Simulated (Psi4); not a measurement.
Cl5Ta, charge -1, doublet, at a GFN2-xTB geometry (such geometries of metal compounds can be far from the true shape) (the multiplicity is a formal guess) (core potentials on Ta) (a gas-phase anion, which may not be bound at this level).

Psi4 was given this input:
```
memory 2 GB

molecule {
-1 2
  Ta    0.05144744    0.04207757   -0.03644656
  Cl    1.73907412   -0.59013818    1.59068050
  Cl   -1.61972561    0.68775034   -1.67522975
  Cl    0.07586183    2.18513661    0.77698286
  Cl    1.13346920   -1.19605508   -1.63370108
  Cl   -1.54960089   -1.26737972    1.09777330
}

set basis def2-svp
set reference uhf

energy('scf')
print_variables()
```

**Question.** What does this run give for the number of basis functions, nuclear repulsion energy, total energy, <S^2>?

**Answer.** 
The number of basis functions is 122 and the nuclear repulsion energy comes out as 668.4813 Eh. The total energy comes out as -2353.5452 Eh and the <S^2> is 0.756.

A gas-phase anion may not be bound at this level; its values then depend on the basis.

These values belong to the state on which the SCF converged, which isn't shown to be the lowest.

**Question.** Roughly what does it cost on one core?

**Answer.** around 16 core-seconds (rough).
